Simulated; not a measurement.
Ionisation of the neptunium ion Np+, [Rn] 5f4 6d1 7s1, to [Rn] 5f5 as the strength of local exchange is varied. Calculated with a radial shooting solver on a logarithmic mesh with Libxc functionals: scalar-relativistic Kohn-Sham, Slater X-alpha exchange (alpha = 2/3 is LDA exchange), no correlation, spin-polarised, spherical densities, point nucleus; open shells are filled with parallel spins first (spin-orbit coupling, left out, can overturn this in heavy ions).

alpha = 0.586: E(Np+) (hartree) -28687.3779; exchange (hartree) -400.9751; IE (eV) 10.373; -e of the level emptied (eV) 7.171 (6d); <r> of it (bohr) 3.031
alpha = 0.647: E(Np+) (hartree) -28729.4926; exchange (hartree) -443.3825; IE (eV) 10.148; -e of the level emptied (eV) 7.711 (6d); <r> of it (bohr) 2.962
alpha = 0.667: E(Np+) (hartree) -28743.3145; exchange (hartree) -457.3138; IE (eV) 10.068; -e of the level emptied (eV) 7.893 (6d); <r> of it (bohr) 2.940
alpha = 0.684: E(Np+) (hartree) -28755.0685; exchange (hartree) -469.1659; IE (eV) 9.998; -e of the level emptied (eV) 8.049 (6d); <r> of it (bohr) 2.922
alpha = 0.853: E(Np+) (hartree) -28872.1848; exchange (hartree) -587.5156; IE (eV) 9.194; -e of the level emptied (eV) 9.702 (6d); <r> of it (bohr) 2.756
alpha = 0.915: E(Np+) (hartree) -28915.2724; exchange (hartree) -631.1732; IE (eV) 8.854; -e of the level emptied (eV) 10.350 (6d); <r> of it (bohr) 2.702

NIST Atomic Spectra Database: 11.5 +/- 0.4 eV (semi-empirical). The central value is not met in this range of alpha. Open shells are spherical and high-spin; term and fine-structure splittings are not resolved. Spin-orbit splitting is averaged out at the scalar-relativistic level.

Timing: 12 timed runs behind this needed 0.44 to 0.5 s of wall time each (median 0.48 s), on one thread (processor not recorded).
